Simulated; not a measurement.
Reaction (substitution at a C–In bond): `C[O][In]([CH3])[CH](C)C` + `[CH3][Al]([OH])[F]` → `CC(C)[O][Al]([CH3])[F]` + `C[O][InH][CH3]`

Program: an electronic-structure code. Geometries: PBE0-D4/def2-TZVP. ΔE: electronic, gas phase. CCSD(T)/CBS adds triple-zeta CCSD(T) − MP2 to the extrapolated MP2 energy (def2 sets, frozen cores). Functionals use def2-TZVPP. Elements past krypton have def2 core potentials. For In outer-core shells are correlated without core-valence functions, which leaves a few kJ/mol of doubt a bond. Each species was taken in one conformer, which may not be the lowest.

```
             level  ΔE (kcal/mol)
        r2SCAN0-D4            7.6
             BHLYP            5.5
RPA@PBE/def2-TZVPP            9.2
    MP2/def2-TZVPP           13.3
```

Q: What does CCSD(T)/CBS give? (An estimate is asked.)

A: the program gave: +11.5 kcal/mol. The listed levels differ from it by -3.9, -6.0, -2.3, 1.8 kcal/mol.

Largest T1 diagnostic among the species: 0.015.

Leaving LDA and LC-ωPBE aside and taking each functional with its dispersion term where it has one, the values, not all of them listed here, spread over 4.4 kcal/mol, from B97M-V to PBE-QIDH. LDA lies −2.4 kcal/mol from PBE without D4. From PBE to PBE0 (25 % exact exchange), in def2-TZVPP and without D4, ΔE moves by −0.9 kcal/mol. At CCSD(T), def2-SVP lies −7.1 kcal/mol from the extrapolated value and def2-TZVPP −1.4 kcal/mol.

CCSD(T)/CBS has its own doubt, a few kJ/mol and more with outer-core shells, so smaller differences from it don't rank the levels.

Wall-clock times of runs on species here (8 to 20 atoms): PBE0-D4/def2-TZVPP single point (4 runs), 1.8 to 31 s each on 2 to 4 threads, plus one NVIDIA H100 GPU for 2 of the runs; PBE0-D4/def2-TZVP vibrational analysis (2 runs), 60 s to 2.1 min each on 2 to 4 threads. They ran on AMD EPYC 7R13 or Arm Neoverse V2 (where recorded). Some hosts and some GPUs were shared, so the times are rough. The program was a development build.
